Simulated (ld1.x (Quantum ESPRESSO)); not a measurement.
Pseudopotential generation for cadmium: PAW, PBE, fully relativistic.

Input for ld1.x (Quantum ESPRESSO) 7.5:

```
&input
   title='Cd', zed=48., rel=2, dft='PBE', iswitch=3,
   config='[Kr] 4d10 5s2 5p0', rel_dist='average',
   nld=5, rlderiv=1.75, eminld=-10.0, emaxld=5.0, deld=0.04
 /
 &inputp
   pseudotype=3, lpaw=.true., tm=.true., lloc=-1, rcloc=1.50,
   nlcc=.true., rcore=0.65,
   which_augfun='BESSEL', rmatch_augfun=1.00,
   file_pseudopw='Cd.UPF', file_wfcaegen='ae.wfc', file_wfcncgen='nc.wfc', file_beta='beta', file_chi='chi', file_wfcusgen='us.wfc'
 /
6
4S  1  0   2.00   0.00  1.20  1.45  0.0
5S  2  0   2.00   0.00  1.20  1.45  0.0
4P  2  1   6.00   0.00  1.30  1.60  0.0
5P  3  1   0.00   0.00  1.30  1.60  0.0
4D  3  2  10.00   0.00  1.45  1.55  0.0
4D  3  2   0.00   4.25  1.45  1.55  0.0
 &test
   configts(1)='4s2 4p6 4d10 5s2 5p0'
 /
```

Command:

```bash
ld1.x < Cd.in > Cd.out
```

Resulting log (shortened: banner, matrices, multipoles, cross overlaps and the repeated all-electron block are left out):

```
Program LD1 v.7.5
     --------------------------- All-electron run ----------------------------

     Cd
     dirac relativistic calculation

     atomic number is 48.00
     dft =PBE   lsd =0 sic =0 latt =0  beta=0.20 tr2=1.0E-14
     Exchange-correlation= PBE
                           (   1   4   3   4   0   0   0)
     mesh =1239 r(mesh) =  99.86297 a.u. xmin = -7.00 dx = 0.01250
     1 Ry =  13.60569312 eV, c = 137.03599908

     n l j   nl                  e(Ry)          e(Ha)          e(eV)
     Spin orbit split results
     1 0 0.5 1S 1( 2.00)     -1948.4179      -974.2090    -26509.5765
     2 0 0.5 2S 1( 2.00)      -289.1858      -144.5929     -3934.5726
     2 1 0.5 2P 1( 2.00)      -269.2075      -134.6037     -3662.7545
     2 1 1.5 2P 1( 4.00)      -255.0617      -127.5308     -3470.2911
     3 0 0.5 3S 1( 2.00)       -53.9013       -26.9506      -733.3641
     3 1 0.5 3P 1( 2.00)       -45.8970       -22.9485      -624.4609
     3 1 1.5 3P 1( 4.00)       -43.3707       -21.6854      -590.0890
     4 0 0.5 4S 1( 2.00)        -7.7798        -3.8899      -105.8498
     4 1 0.5 4P 1( 2.00)        -5.2149        -2.6074       -70.9519
     4 1 1.5 4P 1( 4.00)        -4.7869        -2.3934       -65.1288
     3 2 1.5 3D 1( 4.00)       -29.2113       -14.6056      -397.4399
     3 2 2.5 3D 1( 6.00)       -28.6980       -14.3490      -390.4557
     4 2 1.5 4D 1( 4.00)        -0.8932        -0.4466       -12.1522
     4 2 2.5 4D 1( 6.00)        -0.8420        -0.4210       -11.4558
     5 0 0.5 5S 1( 2.00)        -0.4160        -0.2080        -5.6594
     5 1 0.5 5P 1( 0.00)        -0.0959        -0.0480        -1.3049
     5 1 1.5 5P 1( 0.00)        -0.0832        -0.0416        -1.1322
     Averaged results
     1 0     1S 1( 2.00)     -1948.4179      -974.2090    -26509.5765
     2 0     2S 1( 2.00)      -289.1858      -144.5929     -3934.5726
     2 1     2P 1( 6.00)      -259.7770      -129.8885     -3534.4456
     3 0     3S 1( 2.00)       -53.9013       -26.9506      -733.3641
     3 1     3P 1( 6.00)       -44.2128       -22.1064      -601.5463
     4 0     4S 1( 2.00)        -7.7798        -3.8899      -105.8498
     4 1     4P 1( 6.00)        -4.9295        -2.4648       -67.0699
     3 2     3D 1(10.00)       -28.9033       -14.4516      -393.2494
     4 2     4D 1(10.00)        -0.8625        -0.4312       -11.7343
     5 0     5S 1( 2.00)        -0.4160        -0.2080        -5.6594
     5 1     5P 1( 0.00)        -0.0874        -0.0437        -1.1898

     final scf error:  7.1E-15 reached in  31 iterations

     Etot =  -11192.077003 Ry,   -5596.038502 Ha, -152275.965116 eV

     Ekin =   11736.546759 Ry,    5868.273380 Ha,  159683.853528 eV
     Encl =  -27154.970383 Ry,  -13577.485192 Ha, -369462.193797 eV
     Eh   =    4535.729649 Ry,    2267.864824 Ha,   61711.745690 eV
     Exc  =    -309.383028 Ry,    -154.691514 Ha,   -4209.370537 eV

     normalization and overlap integrals

     s(1S/1S) =  1.000000  <r> =   0.0304  <r2> =    0.0012  r(max) =   0.0196
     s(2S/2S) =  1.000000  <r> =   0.1313  <r2> =    0.0204  r(max) =   0.1112
     s(2P/2P) =  1.000000  <r> =   0.1112  <r2> =    0.0152  r(max) =   0.0866
     s(2P/2P) =  1.000000  <r> =   0.1164  <r2> =    0.0165  r(max) =   0.0899
     s(3S/3S) =  1.000000  <r> =   0.3580  <r2> =    0.1468  r(max) =   0.3259
     s(3P/3P) =  1.000000  <r> =   0.3494  <r2> =    0.1420  r(max) =   0.3100
     s(3P/3P) =  1.000000  <r> =   0.3604  <r2> =    0.1508  r(max) =   0.3218
     s(4S/4S) =  1.000000  <r> =   0.8792  <r2> =    0.8760  r(max) =   0.7916
     s(4P/4P) =  1.000000  <r> =   0.9392  <r2> =    1.0110  r(max) =   0.8322
     s(4P/4P) =  1.000000  <r> =   0.9703  <r2> =    1.0795  r(max) =   0.8533
     s(3D/3D) =  1.000000  <r> =   0.3327  <r2> =    0.1318  r(max) =   0.2635
     s(3D/3D) =  1.000000  <r> =   0.3362  <r2> =    0.1344  r(max) =   0.2668
     s(4D/4D) =  1.000000  <r> =   1.2774  <r2> =    1.9925  r(max) =   0.9790
     s(4D/4D) =  1.000000  <r> =   1.2983  <r2> =    2.0628  r(max) =   0.9913
     s(5S/5S) =  1.000000  <r> =   2.8997  <r2> =    9.7621  r(max) =   2.3486
     s(5P/5P) =  1.000000  <r> =   4.3994  <r2> =   23.4096  r(max) =   3.2101
     s(5P/5P) =  1.000000  <r> =   4.6381  <r2> =   26.0341  r(max) =   3.3747

     ------------------------ End of All-electron run ------------------------

     --------------------- Generating PAW atomic setup --------------------

      Generating local potential from pseudized AE potential:
      Matching radius rcloc =   1.5000

      Local pseudo, rcloc= 1.498 Estimated cut-off energy=    11.32 Ry

      Computing core charge for nlcc:

       r > 0.66 : true rho core
       r < 0.66 : rho core = a sin(br)/r    a=  22.31  b=   4.21

      Integrated core pseudo-charge :   4.23

     Fully relativistic calculation: |psi|^2

     Wfc 4S LC norm =  0.99952284 SC norm =  0.00047684 missing  0.00000032
     Speed at rcutus      0.910 a.u.,  v/c =  0.006643,  (v/c)^2 = -0.00004413

     Wfc 5S LC norm =  0.99995519 SC norm =  0.00004110 missing  0.00000371
     Speed at rcutus      0.688 a.u.,  v/c =  0.005024,  (v/c)^2 =  0.00002524

     Wfc 4P LC norm =  0.99958200 SC norm =  0.00041772 missing  0.00000028
     Speed at rcutus      0.629 a.u.,  v/c =  0.004593,  (v/c)^2 = -0.00002110

     Wfc 4P LC norm =  0.99960435 SC norm =  0.00039450 missing  0.00000115
     Speed at rcutus      0.620 a.u.,  v/c =  0.004527,  (v/c)^2 = -0.00002050

     Wfc 5P LC norm =  0.99998185 SC norm =  0.00001659 missing  0.00000155
     Speed at rcutus      0.379 a.u.,  v/c =  0.002766,  (v/c)^2 =  0.00000765

     Wfc 5P LC norm =  0.99998390 SC norm =  0.00001228 missing  0.00000382
     Speed at rcutus      0.322 a.u.,  v/c =  0.002352,  (v/c)^2 =  0.00000553

     Wfc 4D LC norm =  0.99975667 SC norm =  0.00024327 missing  0.00000006
     Speed at rcutus      1.067 a.u.,  v/c =  0.007786,  (v/c)^2 =  0.00006062

     Wfc 4D LC norm =  0.99976310 SC norm =  0.00022990 missing  0.00000700
     Speed at rcutus      1.088 a.u.,  v/c =  0.007937,  (v/c)^2 =  0.00006299
      Wfc-us  4S rcutus= 1.461  Estimated cut-off energy=    26.03 Ry
      Wfc-us  5S rcutus= 1.461  Estimated cut-off energy=    52.59 Ry
      Wfc-us  4P rcutus= 1.614  Estimated cut-off energy=    33.26 Ry
      Wfc-us  4P rcutus= 1.614  Estimated cut-off energy=    33.04 Ry
      Wfc-us  5P rcutus= 1.614  Estimated cut-off energy=    62.00 Ry
      Wfc-us  5P rcutus= 1.614  Estimated cut-off energy=    61.35 Ry
      Wfc-us  4D rcutus= 1.535  Estimated cut-off energy=    49.37 Ry
      Wfc-us  4D rcutus= 1.535  Estimated cut-off energy=    49.29 Ry
      Wfc-us  4D rcutus= 1.535  Estimated cut-off energy=    88.91 Ry
      Wfc-us  4D rcutus= 1.535  Estimated cut-off energy=    88.54 Ry

     Required augmentation: BESSEL   radius:    1.000000
     Suggested rho cutoff for augmentation:  98.53 Ry

     Estimated PAW energy = -606.845852 Ryd

     ------------------- End of pseudopotential generation -------------------

     Computing logarithmic derivative in   1.75079
     Computing logarithmic derivative in   1.75079
     Computing the partial wave expansion
     R is outside the sphere for l=    0 j= 0.50
     R is outside the sphere for l=    0 j= 0.50
     R is outside the sphere for l=    1 j= 0.50
     R is outside the sphere for l=    1 j= 0.50
     R is outside the sphere for l=    1 j= 1.50
     R is outside the sphere for l=    1 j= 1.50
     R is outside the sphere for l=    2 j= 1.50
     R is outside the sphere for l=    2 j= 1.50
     R is outside the sphere for l=    2 j= 2.50
     R is outside the sphere for l=    2 j= 2.50

     ---------------------- Testing the pseudopotential ----------------------

     Cd
     dirac relativistic calculation

     atomic number is 48.00   valence charge is 20.00
     dft = SLA  PW   PBX  PBC   lsd =0 sic =0 latt =0  beta=0.20 tr2=1.0E-14
     mesh =1239 r(mesh) =  99.86297 xmin = -7.00 dx = 0.01250

     n l  j  nl             e AE (Ry)       e PS (Ry)    De AE-PS (Ry)
     1 0 0.5 4S   1( 2.00)       -7.77982       -7.77984        0.00002
     2 1 0.5 4P   1( 2.00)       -5.21487       -5.21486       -0.00001
     2 1 1.5 4P   1( 4.00)       -4.78688       -4.78687       -0.00001
     3 2 1.5 4D   1( 4.00)       -0.89317       -0.89316       -0.00001
     3 2 2.5 4D   1( 6.00)       -0.84198       -0.84199        0.00000
     2 0 0.5 5S   1( 2.00)       -0.41596       -0.41596        0.00000
     3 1 0.5 5P   1( 0.00)       -0.09591       -0.09591       -0.00000
     3 1 1.5 5P   1( 0.00)       -0.08321       -0.08322        0.00000

     eps = 2.1E-15  iter =  6

     Etot =  -11192.077003 Ry,   -5596.038502 Ha, -152275.965116 eV
     Etotps =  -606.845789 Ry,    -303.422895 Ha,   -8256.557584 eV

     Ekin =     448.814145 Ry,     224.407072 Ha,    6106.427522 eV
     Encl =   -1037.486408 Ry,    -518.743204 Ha,  -14115.721680 eV
     Ehrt =     291.209540 Ry,     145.604770 Ha,    3962.107641 eV
     Ecxc =    -309.383067 Ry,    -154.691533 Ha,   -4209.371067 eV
     (Ecc =     -10.143622 Ry,      -5.071811 Ha,    -138.011005 eV)

     ---------------------- End of pseudopotential test ----------------------
```

Generation and configuration tests took about 2.4 s on one core of a shared server CPU.

Transferability test of the new file with ld1.x, input:

```
&input
   title='Cd', zed=48., rel=2, dft='PBE', iswitch=2,
   config='[Kr] 4d10 5s2 5p0', rel_dist='average'
 /
 &test
   file_pseudo='Cd.UPF', nconf=8,
   configts(1)='4s2 4p6 4d10 5s2 5p0',
   configts(2)='4s2 4p6 4d10 5s1 5p0',
   configts(3)='4s2 4p6 4d10 5s0 5p0',
   configts(4)='4s2 4p6 4d9 5s0 5p0',
   configts(5)='4s2 4p6 4d10 5s1 5p1',
   configts(6)='4s2 4p6 4d9 5s2 5p1',
   configts(7)='4s2 4p6 4d8 5s0 5p0',
   configts(8)='4s2 4p6 4d10 5s1.5 5p0'
 /
```

```bash
ld1.x < Cd.test.in > Cd.test.out
```

Pseudopotential blocks of its output, shortened (energy terms left out):

```
     ---------------------- Testing the pseudopotential ----------------------

     n l  j  nl             e AE (Ry)       e PS (Ry)    De AE-PS (Ry)
     1 0 0.5 4S   1( 2.00)       -7.77982       -7.77984        0.00002
     2 1 0.5 4P   1( 2.00)       -5.21487       -5.21486       -0.00001
     2 1 1.5 4P   1( 4.00)       -4.78688       -4.78687       -0.00001
     3 2 1.5 4D   1( 4.00)       -0.89317       -0.89316       -0.00001
     3 2 2.5 4D   1( 6.00)       -0.84198       -0.84199        0.00000
     2 0 0.5 5S   1( 2.00)       -0.41596       -0.41596        0.00000
     3 1 0.5 5P   1( 0.00)       -0.09591       -0.09591       -0.00000
     3 1 1.5 5P   1( 0.00)       -0.08321       -0.08322        0.00000

     eps = 2.1E-15  iter =  6

     Etot =  -11192.077003 Ry,   -5596.038502 Ha, -152275.965116 eV
     Etotps =  -606.845789 Ry,    -303.422895 Ha,   -8256.557584 eV

     ---------------------- End of pseudopotential test ----------------------

          ---------------------- Testing the pseudopotential ----------------------

     n l  j  nl             e AE (Ry)       e PS (Ry)    De AE-PS (Ry)
     1 0 0.5 4S   1( 2.00)       -8.42914       -8.42859       -0.00055
     2 1 0.5 4P   1( 2.00)       -5.86508       -5.86492       -0.00015
     2 1 1.5 4P   1( 4.00)       -5.43752       -5.43735       -0.00017
     3 2 1.5 4D   1( 4.00)       -1.53848       -1.53842       -0.00006
     3 2 2.5 4D   1( 6.00)       -1.48667       -1.48662       -0.00005
     2 0 0.5 5S   1( 1.00)       -0.95965       -0.95972        0.00006
     3 1 0.5 5P   1( 0.00)       -0.55886       -0.56060        0.00174
     3 1 1.5 5P   1( 0.00)       -0.53457       -0.53470        0.00013

     eps = 3.2E-15  iter = 17

     Etot =  -11191.395417 Ry,   -5595.697709 Ha, -152266.691665 eV
     Etotps =  -606.164180 Ry,    -303.082090 Ha,   -8247.283822 eV
     dEtot_ae =       0.681586 Ry
     dEtot_ps =       0.681609 Ry,   Delta E=      -0.000023 Ry

     ---------------------- End of pseudopotential test ----------------------

          ---------------------- Testing the pseudopotential ----------------------

     n l  j  nl             e AE (Ry)       e PS (Ry)    De AE-PS (Ry)
     1 0 0.5 4S   1( 2.00)       -9.16915       -9.16782       -0.00133
     2 1 0.5 4P   1( 2.00)       -6.60556       -6.60523       -0.00033
     2 1 1.5 4P   1( 4.00)       -6.17823       -6.17784       -0.00039
     3 2 1.5 4D   1( 4.00)       -2.26891       -2.26878       -0.00013
     3 2 2.5 4D   1( 6.00)       -2.21622       -2.21610       -0.00012
     2 0 0.5 5S   1( 0.00)       -1.56637       -1.56657        0.00020
     3 1 0.5 5P   1( 0.00)       -1.09708       -1.10617        0.00908  !
     3 1 1.5 5P   1( 0.00)       -1.06164       -1.06276        0.00113

     eps = 7.0E-15  iter = 11

     Etot =  -11190.136600 Ry,   -5595.068300 Ha, -152249.564590 eV
     Etotps =  -604.905245 Ry,    -302.452623 Ha,   -8230.155136 eV
     dEtot_ae =       1.940403 Ry
     dEtot_ps =       1.940544 Ry,   Delta E=      -0.000141 Ry

     ---------------------- End of pseudopotential test ----------------------

          ---------------------- Testing the pseudopotential ----------------------

     n l  j  nl             e AE (Ry)       e PS (Ry)    De AE-PS (Ry)
     1 0 0.5 4S   1( 2.00)      -10.38973      -10.38896       -0.00077
     2 1 0.5 4P   1( 2.00)       -7.81273       -7.81256       -0.00017
     2 1 1.5 4P   1( 4.00)       -7.37875       -7.37853       -0.00022
     3 2 1.5 4D   1( 3.60)       -3.40125       -3.40105       -0.00020
     3 2 2.5 4D   1( 5.40)       -3.34442       -3.34422       -0.00020
     2 0 0.5 5S   1( 0.00)       -2.37079       -2.37087        0.00009
     3 1 0.5 5P   1( 0.00)       -1.81378       -1.87341        0.05963  !
     3 1 1.5 5P   1( 0.00)       -1.76325       -1.77541        0.01216  !

     eps = 6.6E-15  iter = 26

     Etot =  -11187.343141 Ry,   -5593.671571 Ha, -152211.557640 eV
     Etotps =  -602.111983 Ry,    -301.055992 Ha,   -8192.150867 eV
     dEtot_ae =       4.733862 Ry
     dEtot_ps =       4.733806 Ry,   Delta E=       0.000056 Ry

     ---------------------- End of pseudopotential test ----------------------

          ---------------------- Testing the pseudopotential ----------------------

     n l  j  nl             e AE (Ry)       e PS (Ry)    De AE-PS (Ry)
     1 0 0.5 4S   1( 2.00)       -7.92493       -7.92105       -0.00388
     2 1 0.5 4P   1( 2.00)       -5.36038       -5.35698       -0.00340
     2 1 1.5 4P   1( 4.00)       -4.93259       -4.92936       -0.00323
     3 2 1.5 4D   1( 4.00)       -1.03481       -1.03254       -0.00227
     3 2 2.5 4D   1( 6.00)       -0.98323       -0.98103       -0.00221
     2 0 0.5 5S   1( 1.00)       -0.50894       -0.50836       -0.00058
     3 1 0.5 5P   1( 0.33)       -0.16345       -0.16365        0.00019
     3 1 1.5 5P   1( 0.67)       -0.14769       -0.14737       -0.00032

     eps = 5.4E-15  iter = 14

     Etot =  -11191.734573 Ry,   -5595.867287 Ha, -152271.306121 eV
     Etotps =  -606.503470 Ry,    -303.251735 Ha,   -8251.900090 eV
     dEtot_ae =       0.342430 Ry
     dEtot_ps =       0.342319 Ry,   Delta E=       0.000110 Ry

     ---------------------- End of pseudopotential test ----------------------

          ---------------------- Testing the pseudopotential ----------------------

     n l  j  nl             e AE (Ry)       e PS (Ry)    De AE-PS (Ry)
     1 0 0.5 4S   1( 2.00)       -8.26126       -8.24927       -0.01200  !
     2 1 0.5 4P   1( 2.00)       -5.68517       -5.67201       -0.01316  !
     2 1 1.5 4P   1( 4.00)       -5.25166       -5.23915       -0.01251  !
     3 2 1.5 4D   1( 3.60)       -1.30096       -1.29086       -0.01011  !
     3 2 2.5 4D   1( 5.40)       -1.24618       -1.23626       -0.00992  !
     2 0 0.5 5S   1( 2.00)       -0.58764       -0.58353       -0.00411
     3 1 0.5 5P   1( 0.33)       -0.19992       -0.20639        0.00647  !
     3 1 1.5 5P   1( 0.67)       -0.17925       -0.17859       -0.00066

     eps = 6.0E-15  iter = 34

     Etot =  -11191.148208 Ry,   -5595.574104 Ha, -152263.328216 eV
     Etotps =  -605.920824 Ry,    -302.960412 Ha,   -8243.972790 eV
     dEtot_ae =       0.928795 Ry
     dEtot_ps =       0.924965 Ry,   Delta E=       0.003830 Ry

     ---------------------- End of pseudopotential test ----------------------

          ---------------------- Testing the pseudopotential ----------------------

     n l  j  nl             e AE (Ry)       e PS (Ry)    De AE-PS (Ry)
     1 0 0.5 4S   1( 2.00)      -11.71583      -11.71703        0.00119
     2 1 0.5 4P   1( 2.00)       -9.12208       -9.12277        0.00069
     2 1 1.5 4P   1( 4.00)       -8.67969       -8.68034        0.00066
     3 2 1.5 4D   1( 3.20)       -4.63060       -4.63100        0.00040
     3 2 2.5 4D   1( 4.80)       -4.56952       -4.56991        0.00040
     2 0 0.5 5S   1( 0.00)       -3.24577       -3.24562       -0.00014
     3 1 0.5 5P   1( 0.00)       -2.61016       -2.78226        0.17211  !
     3 1 1.5 5P   1( 0.00)       -2.54453       -2.58639        0.04187  !

     eps = 9.5E-15  iter = 29

     Etot =  -11183.370042 Ry,   -5591.685021 Ha, -152157.500870 eV
     Etotps =  -598.138876 Ry,    -299.069438 Ha,   -8138.093997 eV
     dEtot_ae =       8.706961 Ry
     dEtot_ps =       8.706913 Ry,   Delta E=       0.000048 Ry

     ---------------------- End of pseudopotential test ----------------------

          ---------------------- Testing the pseudopotential ----------------------

     n l  j  nl             e AE (Ry)       e PS (Ry)    De AE-PS (Ry)
     1 0 0.5 4S   1( 2.00)       -8.09148       -8.09125       -0.00024
     2 1 0.5 4P   1( 2.00)       -5.52700       -5.52692       -0.00008
     2 1 1.5 4P   1( 4.00)       -5.09923       -5.09915       -0.00008
     3 2 1.5 4D   1( 4.00)       -1.20344       -1.20341       -0.00003
     3 2 2.5 4D   1( 6.00)       -1.15198       -1.15196       -0.00002
     2 0 0.5 5S   1( 1.50)       -0.67850       -0.67852        0.00002
     3 1 0.5 5P   1( 0.00)       -0.31490       -0.31527        0.00036
     3 1 1.5 5P   1( 0.00)       -0.29611       -0.29612        0.00001

     eps = 6.1E-15  iter = 10

     Etot =  -11191.804249 Ry,   -5595.902125 Ha, -152272.254108 eV
     Etotps =  -606.573033 Ry,    -303.286517 Ha,   -8252.846544 eV
     dEtot_ae =       0.272754 Ry
     dEtot_ps =       0.272756 Ry,   Delta E=      -0.000002 Ry

     ---------------------- End of pseudopotential test ----------------------
```
